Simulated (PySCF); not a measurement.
HO4Re, triplet (typed; the unrestricted solution is spin-contaminated), geometry from GFN2-xTB (such geometries of metal compounds can be far from the true shape) (an excited spin state: perrhenic acid, ReO3(OH), is d0 Re(VII) with a closed-shell singlet ground state) (core potentials on Re).

The PySCF input:
```python
from pyscf import gto, scf

mol = gto.M(
    atom='''
Re    0.015965   -0.014552   -0.112133
O     1.133164    0.839957   -0.984042
O     0.488411   -0.316155    1.611613
O    -0.481088   -1.366039   -0.927588
O    -1.150394    0.869796    1.093606
H    -1.118092    0.870921    2.061239
''',
    basis='def2-sv(p)',
    ecp={'Re': 'def2-sv(p)'},
    charge=0,
    spin=2,
    verbose=4,
)

mf = scf.UHF(mol)
mf.kernel()
```

Problem. What is the computed total energy (HF/def2-SV(P) in PySCF)?

Solution. -377.1488 Eh

Problem. Give the Mulliken (on the basis functions themselves) charges in atom order at the level HF/def2-SV(P).

Solution. Re1 2.13, O2 -0.63, O3 -0.48, O4 -0.63, O5 -0.83, H6 0.44

Problem. Predict the <S^2> from HF/def2-SV(P).

Solution. 2.107

Problem. Give the dipole moment at the level HF/def2-SV(P).

Solution. 1.87 D

Problem. What nuclear repulsion energy does HF/def2-SV(P) give?

Solution. 230.7769 Eh

Problem. Estimate the HOMO energy that HF/def2-SV(P) returns for this input.

Solution. -12.44 eV

These values belong to the state on which the SCF converged, which isn't shown to be the lowest.
